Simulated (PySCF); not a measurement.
**Bk⁸⁵⁺ (berkelium, charge +85) across methods**

[Ne] 3s2, closed-shell 1S. Computed with PySCF 2.14 in an even-tempered Gaussian basis (16 s from 33 bohr⁻², ratio 2.5; 13 p from 43 bohr⁻², ratio 2.5; 4 d from 150 bohr⁻², ratio 2.7; 4 f from 230 bohr⁻², ratio 2.7), with scalar relativity by spin-free X2C-1e.

```json
{"method": "LDA", "E (hartree)": "-21515.64", "mean ε 2s (eV)": "-33484.8", "mean ε 2p (eV)": "-29098.3", "mean ε 3s (eV)": "-13661.6", "Σ⟨r²⟩ (bohr²)": "0.06091", "⟨S²⟩": "0.000"}
{"method": "PBEsol", "E (hartree)": "-21526.34", "mean ε 2s (eV)": "-33500.6", "mean ε 2p (eV)": "-29102.4", "mean ε 3s (eV)": "-13664.0", "Σ⟨r²⟩ (bohr²)": "0.06089", "⟨S²⟩": "0.000"}
{"method": "M06-2X", "E (hartree)": "-21534.41", "mean ε 2s (eV)": "-33664.5", "mean ε 2p (eV)": "-29229.0", "mean ε 3s (eV)": "-13695.8", "Σ⟨r²⟩ (bohr²)": "0.06091", "⟨S²⟩": "0.000"}
{"method": "r2SCAN", "E (hartree)": "-21532.59", "mean ε 2s (eV)": "-33559.6", "mean ε 2p (eV)": "-29137.1", "mean ε 3s (eV)": "-13667.7", "Σ⟨r²⟩ (bohr²)": "0.06090", "⟨S²⟩": "0.000"}
{"method": "UHF", "E (hartree)": "-21529.15217", "mean ε 2s (eV)": "-33847.4", "mean ε 2p (eV)": "-29349.9", "mean ε 3s (eV)": "-13735.4", "Σ⟨r²⟩ (bohr²)": "0.06090", "⟨S²⟩": "0.000"}
{"method": "PBE", "E (hartree)": "-21533.92", "mean ε 2s (eV)": "-33512.1", "mean ε 2p (eV)": "-29107.3", "mean ε 3s (eV)": "-13667.5", "Σ⟨r²⟩ (bohr²)": "0.06087", "⟨S²⟩": "0.000"}
{"method": "PBE0", "E (hartree)": "-21532.84", "mean ε 2s (eV)": "-33596.4", "mean ε 2p (eV)": "-29168.4", "mean ε 3s (eV)": "-13684.8", "Σ⟨r²⟩ (bohr²)": "0.06088", "⟨S²⟩": "0.000"}
```

Spin-orbit coupling, which splits the p, d and f shells strongly at this Z, is absent.
